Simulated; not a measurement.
Cf32+, 66 electrons, occupied as [Xe] 4f10 6s2 (not the ground configuration). Method: scalar-relativistic Kohn-Sham, LDA (Slater exchange, Perdew-Wang correlation), spin-unpolarised, spherical densities, point nucleus; computed with a radial shooting solver on a logarithmic mesh with Libxc functionals.

Normalised radial functions P(r) = r R(r), r in bohr:

r,4s,6s
0.0005878,0.2691,0.1012
0.0006734,0.2927,0.1100
0.0007715,0.3178,0.1195
0.0008839,0.3444,0.1295
0.001013,0.3724,0.1400
0.00116,0.4016,0.1509
0.001329,0.4319,0.1623
0.001523,0.4628,0.1739
0.001745,0.4938,0.1855
0.001999,0.5244,0.1970
0.00229,0.5538,0.2080
0.002624,0.5808,0.2181
0.003006,0.6043,0.2268
0.003444,0.6227,0.2336
0.003946,0.6341,0.2378
0.004521,0.6364,0.2385
0.005179,0.6272,0.2349
0.005934,0.6036,0.2258
0.006798,0.5630,0.2103
0.007788,0.5025,0.1872
0.008923,0.4197,0.1558
0.01022,0.3126,0.1152
0.01171,0.1808,0.0652
0.01342,0.0254,0.0065
0.01537,-0.1499,-0.0596
0.01761,-0.3380,-0.1303
0.02018,-0.5278,-0.2013
0.02312,-0.7039,-0.2665
0.02649,-0.8463,-0.3184
0.03035,-0.9321,-0.3479
0.03477,-0.9374,-0.3460
0.04015,-0.8321,-0.3010
0.046,-0.6150,-0.2134
0.0527,-0.2869,-0.0843
0.06038,0.1276,0.0754
0.06917,0.5789,0.2442
0.07925,0.9935,0.3908
0.0908,1.2828,0.4784
0.104,1.3606,0.4724
0.1192,1.1669,0.3524
0.1365,0.6927,0.1246
0.1564,-0.0039,-0.1697
0.1792,-0.7998,-0.4548
0.2053,-1.5328,-0.6363
0.2352,-2.0476,-0.6309
0.2695,-2.2466,-0.4034
0.3088,-2.1216,0.0041
0.3538,-1.7528,0.4681
0.4053,-1.2711,0.8143
0.4643,-0.8060,0.8812
0.532,-0.4429,0.5953
0.6095,-0.2082,0.0216
0.6983,-0.0823,-0.6458
0.8,-0.0268,-1.1656
0.9166,-0.0070,-1.3665
1.05,-0.0014,-1.2310
1.203,-0.0002,-0.8870
1.378,0.0000,-0.5140
1.579,0.0000,-0.2373
1.809,0.0000,-0.0858
2.073,0.0000,-0.0237
2.375,0.0000,-0.0048
2.721,0.0000,-0.0007

4s: eigenvalue -2807.7 eV, 3 radial nodes at r = 0.0137, 0.0580, 0.156 bohr, <r> = 0.284 bohr, 90 % of the charge inside 0.405 bohr. 6s: eigenvalue -754.74 eV, 5 radial nodes at r = 0.0136, 0.0568, 0.145, 0.308, 0.612 bohr, <r> = 0.896 bohr, 90 % of the charge inside 1.23 bohr.

Cost: the run behind this took 0.15 s (wall time) on one thread (processor not recorded).
